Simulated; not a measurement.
Values are calculated unless marked as measured or tabulated.
Sb4+, configuration [Kr] 4d10 5s1 (the NIST ground configuration). Level of theory: scalar-relativistic Kohn-Sham, r2SCAN, spin-polarised, spherical densities, finite nucleus; open shells are filled with parallel spins first (spin-orbit coupling, left out, can overturn this in heavy ions); meta-GGA in the generalised Kohn-Sham scheme; Fermi nuclear charge, rms radius 4.6802 fm (a radial shooting solver on a logarithmic mesh with Libxc functionals).

Local quantities along the radius. ELF = 1/(1 + alpha^2) is the electron localisation function; alpha = (tau - tau_W)/tau_unif compares the Pauli kinetic energy density with that of the uniform gas (summed over spins). tau is taken from the large components.

| r (bohr) | ELF | alpha |
|---|---|---|
| 0.001721 | 0.999 | 0.02371 |
| 0.001988 | 0.999 | 0.02423 |
| 0.002278 | 0.999 | 0.02494 |
| 0.00263 | 0.999 | 0.02594 |
| 0.003014 | 0.999 | 0.02717 |
| 0.00348 | 0.999 | 0.02886 |
| 0.004019 | 0.999 | 0.03105 |
| 0.004605 | 0.999 | 0.03370 |
| 0.005318 | 0.999 | 0.03732 |
| 0.006093 | 0.998 | 0.04176 |
| 0.007037 | 0.998 | 0.04795 |
| 0.008062 | 0.997 | 0.05576 |
| 0.00931 | 0.996 | 0.06703 |
| 0.01067 | 0.993 | 0.08181 |
| 0.01232 | 0.989 | 0.1041 |
| 0.01423 | 0.982 | 0.1370 |
| 0.0163 | 0.967 | 0.1835 |
| 0.01882 | 0.937 | 0.2587 |
| 0.02157 | 0.881 | 0.3682 |
| 0.02491 | 0.771 | 0.5450 |
| 0.02853 | 0.619 | 0.7852 |
| 0.03295 | 0.452 | 1.102 |
| 0.03776 | 0.347 | 1.372 |
| 0.0436 | 0.316 | 1.470 |
| 0.05036 | 0.368 | 1.309 |
| 0.05769 | 0.482 | 1.037 |
| 0.06663 | 0.622 | 0.7803 |
| 0.07633 | 0.717 | 0.6286 |
| 0.08816 | 0.756 | 0.5687 |
| 0.101 | 0.729 | 0.6101 |
| 0.1166 | 0.618 | 0.7857 |
| 0.1336 | 0.454 | 1.096 |
| 0.1543 | 0.329 | 1.428 |
| 0.1782 | 0.338 | 1.400 |
| 0.2042 | 0.469 | 1.065 |
| 0.2358 | 0.644 | 0.7427 |
| 0.2702 | 0.745 | 0.5851 |
| 0.312 | 0.764 | 0.5556 |
| 0.3575 | 0.684 | 0.6798 |
| 0.4129 | 0.438 | 1.133 |
| 0.473 | 0.213 | 1.922 |
| 0.5463 | 0.211 | 1.932 |
| 0.6309 | 0.464 | 1.074 |
| 0.7228 | 0.699 | 0.6563 |
| 0.8347 | 0.773 | 0.5418 |
| 0.9564 | 0.752 | 0.5735 |
| 1.104 | 0.664 | 0.7119 |
| 1.265 | 0.523 | 0.9548 |
| 1.461 | 0.358 | 1.338 |
| 1.674 | 0.253 | 1.718 |
| 1.934 | 0.220 | 1.885 |
| 2.233 | 0.255 | 1.708 |
| 2.558 | 0.325 | 1.440 |
| 2.955 | 0.386 | 1.260 |
| 3.385 | 0.391 | 1.248 |
| 3.909 | 0.317 | 1.469 |
| 4.479 | 0.180 | 2.134 |
| 5.173 | 0.057 | 4.085 |

On this mesh the ELF has minima near r = 0.044, 0.15, 0.55, 1.9 bohr, which separate the shells, and maxima near 0.088 (0.76), 0.31 (0.76), 0.83 (0.77), 3.4 (0.39).

Timing: the calculation behind this needed 0.24 s of wall time on one thread (processor not recorded).
